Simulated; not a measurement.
Reaction (ligand exchange at the Si–C bond): `O=C1OC1[SiH3]` + `O[SiH](F)[SiH3]` → `F[SiH]([SiH3])O[SiH3]` + `O=C1CO1`

Isolated molecules relaxed with PBE0-D4/def2-TZVP; ΔE leaves out vibrations. CBS: MP2 limit from def2 TZ/QZ plus the TZ coupled-cluster correction, frozen cores. DFT in def2-TZVPP. HSE06 is defined as in plane-wave codes. One conformer a species, not always the lowest.

`O=C1OC1[SiH3]`:

```xyz
9

O     1.253   -1.991   -1.322
C     1.002   -1.254   -0.434
O     1.639   -0.490    0.435
C     0.104   -0.546    0.451
Si   -0.767    1.054   -0.024
H    -0.258   -1.105    1.313
H    -0.624    2.030    1.083
H    -0.150    1.574   -1.266
H    -2.200    0.729   -0.235
```

`O[SiH](F)[SiH3]`:

Cartesian coordinates in Å:
```
O -0.120 1.658 -0.947
Si -0.667 0.163 -0.573
F -0.683 -0.764 -1.881
Si 0.823 -0.734 0.992
H -0.680 2.240 -1.464
H -2.085 0.222 -0.125
H 0.421 -2.128 1.321
H 0.787 0.082 2.234
H 2.204 -0.738 0.443
```

`F[SiH]([SiH3])O[SiH3]`:

```xyz
12

F     1.597   -0.521   -1.768
Si    0.144   -0.031   -1.307
Si    0.389    2.034   -0.221
O    -0.491   -1.147   -0.315
Si   -0.545   -1.803    1.188
H    -0.697    0.016   -2.527
H    -0.940    2.502    0.258
H     0.944    3.043   -1.162
H     1.301    1.900    0.947
H    -1.912   -2.330    1.414
H    -0.236   -0.760    2.201
H     0.445   -2.902    1.291
```

`O=C1CO1`:

Cartesian coordinates in Å:
```
O -0.678 -1.328 -1.292
C -0.386 -0.592 -0.416
C 0.367 0.467 0.207
O -0.756 -0.320 0.825
H 0.119 1.506 0.020
H 1.335 0.268 0.656
```

```tsv
level	ΔE (kcal/mol)
PBE-QIDH	-25.6
PBE	-21.9
r2SCAN0	-26.0
HSE06	-23.7
```

(1) What does CCSD(T)/CBS give? (Estimate.)

Largest T1 diagnostic among the species: 0.017.

## Answers

(1) Computed: -25.8 kcal/mol. The listed levels differ from it by 0.2, 3.9, -0.2, 2.1 kcal/mol.

From r2SCAN to r2SCAN0 (25 % exact exchange), in def2-TZVPP and without D4, ΔE moves by −1.0 kcal/mol. At CCSD(T), def2-SVP lies +1.2 kcal/mol from the extrapolated value and def2-TZVPP −0.1 kcal/mol. In def2-TZVPP, CCSD(T) changes the Hartree–Fock value by +5.1 kcal/mol (the triples alone add +0.9 kcal/mol) and MP2 changes it by +4.8 kcal/mol.

CCSD(T)/CBS has its own doubt, a few kJ/mol and more with outer-core shells, so smaller differences from it don't rank the levels.

Wall-clock times of runs on species here (6 to 12 atoms): PBE0-D4/def2-TZVPP single point (4 runs), 1.1 to 4.4 s each; CCSD(T)/def2-SVP single point (4 runs), 1.1 to 7 s each; PBE0-D4/def2-TZVP relaxation (4 runs), 11 s to 7.6 min each; CCSD(T)/def2-TZVPP single point (4 runs), 13 s to 4.6 min each; PBE0-D4/def2-TZVP vibrational analysis (4 runs), 37 s to 5 min each. They ran on 2 to 4 threads of Arm Neoverse V1 or Intel Xeon at 2.6 GHz (where recorded). Some hosts were shared, and the program was a development build.
